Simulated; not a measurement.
Reactions of `[F][In]([SH])[O][SiH3]`.

Computed with an electronic-structure code on PBE0-D4/def2-TZVP structures; ΔE is electronic, products minus reactants. CCSD(T)/CBS adds triple-zeta CCSD(T) − MP2 to the extrapolated MP2 energy (def2 sets, frozen cores). This one scheme is used for every species, atoms too. DFT in def2-TZVPP. Open shells (•) are unrestricted, without spin–orbit coupling. Spin–orbit coupling would lower the free atoms: a little for F. Elements past krypton have def2 core potentials. Bonds to Br, Ge, In, Se, Sn are less sure, by a few kJ/mol each and by 10 to 20 or more in all where they break to atoms, as the def2 sets lack core-valence functions. Scalar relativity is left out up to krypton. One conformer a species, not always the lowest.

```json
{"reaction": "`[F][In]([SH])[O][SiH3]` + HBr → `[F][In]([SH])[Br]` + `O[SiH3]`", "CCSD/CBS(def2) (eV)": "-0.92", "ωB97X-V (eV)": "-0.92", "MP2/CBS(def2) (eV)": "-0.93", "CCSD(T)/CBS(def2) (eV)": "-0.90"}
{"reaction": "`[F][In]([SH])[O][SiH3]` + H–F → `[F][In]([F])[SH]` + `O[SiH3]`", "CCSD/CBS(def2) (eV)": "-0.04", "ωB97X-V (eV)": "-0.16", "MP2/CBS(def2) (eV)": "0.01", "CCSD(T)/CBS(def2) (eV)": "-0.03"}
{"reaction": "`[F][In]([SH])[O][SiH3]` → `[F][In][O][SiH3]`• + `[SH]`•", "CCSD/CBS(def2) (eV)": "3.20", "ωB97X-V (eV)": "3.23", "MP2/CBS(def2) (eV)": "3.46", "CCSD(T)/CBS(def2) (eV)": "3.30"}
{"reaction": "`[F][In]([SH])[O][SiH3]` + HCl → `[F][In]([Cl])[O][SiH3]` + H₂S", "CCSD/CBS(def2) (eV)": "-0.14", "ωB97X-V (eV)": "-0.16", "MP2/CBS(def2) (eV)": "-0.10", "CCSD(T)/CBS(def2) (eV)": "-0.12"}
{"reaction": "`[F][In]([SH])[O][SiH3]` + NH₃ → `[NH2][In]([SH])[O][SiH3]` + H–F", "CCSD/CBS(def2) (eV)": "0.43", "ωB97X-V (eV)": "0.53", "MP2/CBS(def2) (eV)": "0.36", "CCSD(T)/CBS(def2) (eV)": "0.41"}
{"reaction": "`[F][In]([SH])[O][SiH3]` + `[OH][Sn][Cl]` → `[SiH3][O][Sn][Cl]` + `[OH][In]([F])[SH]`", "CCSD/CBS(def2) (eV)": "-0.13", "ωB97X-V (eV)": "-0.14", "MP2/CBS(def2) (eV)": "-0.14", "CCSD(T)/CBS(def2) (eV)": "-0.13"}
{"reaction": "`[F][In]([SH])[O][SiH3]` + NH₃ → `[NH2][In]([F])[SH]` + `O[SiH3]`", "CCSD/CBS(def2) (eV)": "0.33", "ωB97X-V (eV)": "0.31", "MP2/CBS(def2) (eV)": "0.31", "CCSD(T)/CBS(def2) (eV)": "0.33"}
{"reaction": "`[F][In]([SH])[O][SiH3]` + H₂Se → `[SiH3][SeH]` + `[OH][In]([F])[SH]`", "CCSD/CBS(def2) (eV)": "0.44", "ωB97X-V (eV)": "0.41", "MP2/CBS(def2) (eV)": "0.38", "CCSD(T)/CBS(def2) (eV)": "0.41"}
{"reaction": "`[F][In]([SH])[O][SiH3]` → F• + `[SiH3][O][In][SH]`•", "CCSD/CBS(def2) (eV)": "4.75", "ωB97X-V (eV)": "4.80", "MP2/CBS(def2) (eV)": "5.19", "CCSD(T)/CBS(def2) (eV)": "4.86"}
{"reaction": "`[F][In]([SH])[O][SiH3]` + `C[N](C)[GeH3]` → `C[N](C)[In]([F])[SH]` + `[SiH3][O][GeH3]`", "CCSD/CBS(def2) (eV)": "-0.06", "ωB97X-V (eV)": "-0.06", "MP2/CBS(def2) (eV)": "-0.07", "CCSD(T)/CBS(def2) (eV)": "-0.06"}
```

Largest T1 diagnostic: 0.019, for `[SiH3][O][In][SH]`•.

Wall-clock times of runs on species here (2 to 13 atoms): PBE0-D4/def2-TZVPP single point (23 runs), 0.15 to 15 s each on 2 to 4 threads, plus one NVIDIA H100 GPU for one of the runs; wB97X-V/def2-TZVPP single point (23 runs), 0.4 to 33 s each on 2 to 4 threads, plus one NVIDIA H100 GPU for one of the runs; CCSD(T)/def2-TZVPP single point (23 runs), 0.25 s to 7.3 min each on 2 to 4 threads, plus one NVIDIA H100 GPU for 5 of the runs; PBE0-D4/def2-TZVP relaxation (23 runs), 0.6 s to 1.7 min each on 2 to 4 threads, plus one NVIDIA H100 GPU for 3 of the runs; PBE0-D4/def2-TZVP vibrational analysis (18 runs), 1.2 s to 4.4 min each on 2 to 4 threads. They ran on various AMD EPYC and Arm Neoverse processors (where recorded). Some hosts and some GPUs were shared, so the times are rough. The program was a development build.
